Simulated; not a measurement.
Reactions of `C[Si](Cl)(Cl)c1ccccc1`.

Computed with an electronic-structure code on PBE0-D4/def2-TZVP structures; ΔE is electronic, products minus reactants. CBS: MP2 limit from def2 TZ/QZ plus the TZ coupled-cluster correction, frozen cores. This one scheme is used for every species, atoms too. Functionals use def2-TZVPP. No spin–orbit coupling; open shells (•) take unrestricted orbitals. Spin–orbit coupling would lower the free atoms: a little for C, Cl, Si. def2 core potentials past Kr. For I outer-core shells are correlated without core-valence functions, so the limit isn't a true one: a few kJ/mol of doubt a bond, and 10 to 20 or more in all where bonds break to atoms. Each species was taken in one conformer, which may not be the lowest.

```
                                                                      reaction  CCSD(T)/CBS(def2) (kcal/mol)
                            `C[Si](Cl)(Cl)c1ccccc1` → `C[Si]Cl` + `Clc1ccccc1`                          86.4
`C[Si](Cl)(Cl)c1ccccc1` + `Sc1ccccc1` → `c1ccc(Sc2ccccc2)cc1` + `C[SiH](Cl)Cl`                           9.6
   `C[Si](Cl)(Cl)c1ccccc1` + `N#CB(F)F` → `C[Si](Cl)(Cl)C#N` + `FB(F)c1ccccc1`                          -5.5
                  `C[Si](Cl)(Cl)c1ccccc1` + HI → `C[Si](Cl)(Cl)I` + `c1ccccc1`                         -18.4
                           `C[Si](Cl)(Cl)c1ccccc1` → 7 C• + 2 Cl• + 8 H• + Si•                             ?
                            `C[Si](Cl)(Cl)c1ccccc1` → `Cl[Si]Cl` + `Cc1ccccc1`                             ?
                 `C[Si](Cl)(Cl)c1ccccc1` + CH₄ → `C[Si](C)(Cl)Cl` + `c1ccccc1`                           0.7
                   `C[Si](Cl)(Cl)c1ccccc1` + HI → `Ic1ccccc1` + `C[SiH](Cl)Cl`                          11.8
                `C[Si](Cl)(Cl)c1ccccc1` + HCl → `C[Si](Cl)(Cl)Cl` + `c1ccccc1`                         -21.4
           `C[Si](Cl)(Cl)c1ccccc1` + `NC=O` → `C[Si](N)(Cl)Cl` + `O=Cc1ccccc1`                             ?
```

**Question.** Fill in the missing values. (Best estimate.)

**Answer.** Computed: `C[Si](Cl)(Cl)c1ccccc1` → 7 C• + 2 Cl• + 8 H• + Si•: +1916.3 kcal/mol; `C[Si](Cl)(Cl)c1ccccc1` → `Cl[Si]Cl` + `Cc1ccccc1`: +48.6 kcal/mol; `C[Si](Cl)(Cl)c1ccccc1` + `NC=O` → `C[Si](N)(Cl)Cl` + `O=Cc1ccccc1`: -7.5 kcal/mol.

Largest T1 diagnostic: 0.016, for `NC=O`.

Wall-clock times of runs on species here (2 to 23 atoms): PBE0-D4/def2-TZVPP single point (22 runs), 0.2 to 17 s each on 2 to 6 threads, plus one NVIDIA H100 GPU for 8 of the runs; PBE0-D4/def2-TZVP relaxation (22 runs), 0.65 s to 1.9 min each on 2 to 6 threads, plus one NVIDIA H100 GPU for 9 of the runs; CCSD(T)/def2-TZVPP single point (22 runs), 0.25 s to 3.9 min each on 2 to 6 threads, plus one NVIDIA H100 GPU for 9 of the runs; PBE0-D4/def2-TZVP vibrational analysis (18 runs), 1.5 s to 4 min each on 2 to 4 threads, plus one NVIDIA H100 GPU for 6 of the runs. They ran on various AMD EPYC, Arm Neoverse and Intel Xeon processors (where recorded). Some hosts and some GPUs were shared, and the program was a development build.
